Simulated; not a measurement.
A made-up structure of C2H5BN (charge -1), closed shell:

```csv
atom,x (Å),y (Å),z (Å)
B1,0.2864,1.9946,0.4085
C2,-0.1453,0.5194,-0.1653
N3,0.3559,-0.8123,0.4175
C4,-0.0517,-2.0786,-0.1209
H5,-0.2036,3.1314,-0.1658
H6,1.1354,2.1356,1.4616
H7,-0.9202,0.3983,-1.1262
H8,-0.8257,-2.1741,-1.0799
H9,0.3688,-3.1143,0.3705
```

It is relaxed with PBE-D4/def2-SVPD and then PBE0-D4/def2-TZVPD. Atoms count as bonded within 1.22 times the sum of their covalent radii (H–H: 0.88 Å). The end point is not checked to be a true minimum.

(1) Does its bonding change? (A judgement: the text doesn't fix the answer.)

Results:

(1) By the calculation: No: no bond forms or breaks.

Where it ends: The first stage lowers the energy by 2.06 eV in 6 steps. It ends as C₂H₅BN ([BH2][CH][N][CH2]), total charge -1:
B1  (0.256, 1.781, 0.365)
C2  (-0.130, 0.464, -0.148)
N3  (0.318, -0.725, 0.373)
C4  (-0.046, -1.856, -0.108)
H5  (-0.182, 2.796, -0.148)
H6  (1.014, 1.907, 1.305)
H7  (-0.822, 0.355, -1.006)
H8  (-0.737, -1.941, -0.964)
H9  (0.329, -2.781, 0.331)
(Å)

Labels in which every atom is bracketed show which atoms are joined, not bond orders.

For scale, one of the runs: PBE0-D4/def2-TZVPD relaxation, 193 basis functions, launched by `dft run in.yaml --threads 2 --pin off --events-out ev --progress --plain --max-ram 4352MiB`. The run took about 25 s on 2 CPU threads of an Arm Neoverse V1 (shared host).
